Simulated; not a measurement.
Results of a calculation; reference values are marked as such.
All-electron atom: Fe IV in [Ne] 3s2 3p5.5 3d5.5 (fractional occupations, a model configuration).

Code: a radial shooting solver on a logarithmic mesh with Libxc functionals. Model: scalar-relativistic Kohn-Sham, PW91, spin-polarised, spherical densities, finite nucleus; open shells are filled with parallel spins first; Fermi nuclear charge, rms radius 3.7377 fm.

Energy parts (eV):
total: -34555.098
kinetic: 34970.193
electron-nucleus: -81761.492
Hartree: 13736.069
exchange-correlation: -1499.869

Orbitals (lengths in bohr, moments of r in powers of bohr; r(max) is where P^2 peaks):
orbital  occ.  eigenvalue (eV)   r(max)      <r>       <r^4>
1s up       1        -7040.425  0.03827  0.05845  0.00005430
1s down     1        -7040.194  0.03826  0.05845  0.00005429
2s up       1        -859.4618   0.2224   0.2671     0.01240
2s down     1        -856.8622   0.2222   0.2666     0.01228
2p up       3        -738.2880   0.1798   0.2357    0.009488
2p down     3        -736.1807   0.1796   0.2351    0.009373
3s up       1        -133.9745   0.6982   0.8023      0.8804
3s down     1        -127.7313   0.6996   0.8067      0.9079
3p up       3         -99.7638   0.7088   0.8412       1.181
3p down   2.5         -93.6676   0.7111   0.8491       1.247
3d up       5         -45.8099   0.6903   0.9715       3.092
3d down   0.5         -40.1861   0.7004    1.016       3.951
4s up       0         -32.2563    1.996    2.238       47.01
4s down     0         -30.4690    2.069    2.288       50.89
4p up       0         -24.9712    2.287    2.548       79.67
4p down     0         -23.4532    2.347    2.600       87.03

The highest occupied level is 3d down at -40.186 eV. The electron density at the nucleus is 1.521e+04 e/bohr^3 (large components only). The density falls to 0.001 e/bohr^3 at r = 2.74 bohr.

Timing: the run behind this took 0.15 s on one thread (processor not recorded).
